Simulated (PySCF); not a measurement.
Telling isomers of C$_{6}$H$_{4}$F$_{4}$ apart by NMR

[PySCF 2.14: coordinates at the GFN2-xTB level; PBE0/pcSseg-1 with gauge-including orbitals; averaged over atoms made equivalent by symmetry, fast rotation or ring inversion; relativity neglected; a single conformation; in vacuum]

Shifts are taken against calculated references (same method and geometry level): TMS for ¹H (31.72 ppm), ¹³C (186.93 ppm). Splittings of carbon signals by F and P are missing where no couplings were computed. Where no couplings were computed, multiplicities follow the n + 1 count of equivalent neighbours, and m marks all less simple cases (inequivalent or close neighbours, rings, F or P nearby). Shifts are as computed. Against solution values, carbons near 30 ppm lie about +3 ppm off and those near 130 ppm about +5 ppm. Of 1211 compounds with measured shifts, 218 miss one by over three times the rms of a fit or turn the order of signals round; such compounds aren't used in these exercises.

(1) Tabulate the signals of `FC(F)=C(F)[C@@]1(F)[C@@H]2C[C@@H]21`, `CC1=C(F)C/1=C\C(F)(F)F` and their relative energies.

(2) What is the quickest way to tell FC(F)=C(F)[C@@]1(F)[C@@H]2C[C@@H]21 from CC1=C(F)C/1=C\C(F)(F)F?

Answers

(1) 
| SMILES | carbon types | δC | δH | E rel. (kcal/mol) |
| --- | --- | --- | --- | --- |
| FC(F)=C(F)[C@@]1(F)[C@@H]2C[C@@H]21 | 3×C 2×CH 1×CH2 | 167.5, 133.7, 94.7, 19.3, 18.8 | 2.60 (m, 2H), 1.82 (m, 1H), 1.58 (m, 1H) | 17.8 |
| CC1=C(F)C/1=C\C(F)(F)F | 4×C 1×CH 1×CH3 | 161.6, 135.2, 130.4, 116.4, 73.2, 9.4 | 4.33 (m, 1H), 2.24 (s, 3H) | 0.0 |

Energies are electronic energies at PBE0/pcSseg-1 on these geometries, without zero-point or thermal terms, each for the one conformer computed, which needn't be the lowest.

(2) Count the carbon signals: 5 against 6. The first has a three-membered-ring carbon (CH2) at 19.3 ppm, the second an allylic methyl carbon (CH3) at 9.4 ppm. Their most deshielded carbons lie at 167.5 and 161.6 ppm. In the proton spectra the most deshielded non-exchanging signals are 2.60 (m, 2H) and 4.33 (m, 1H).

Time and hardware: of two timed runs behind this (PBE0/pcSseg-1 NMR shielding; inputs of 14 atoms), the shorter took 23 s of wall time and the longer 33 s, on one thread of Arm Neoverse V1 or Arm Neoverse V2. The hosts were shared with other jobs, which can slow a run.
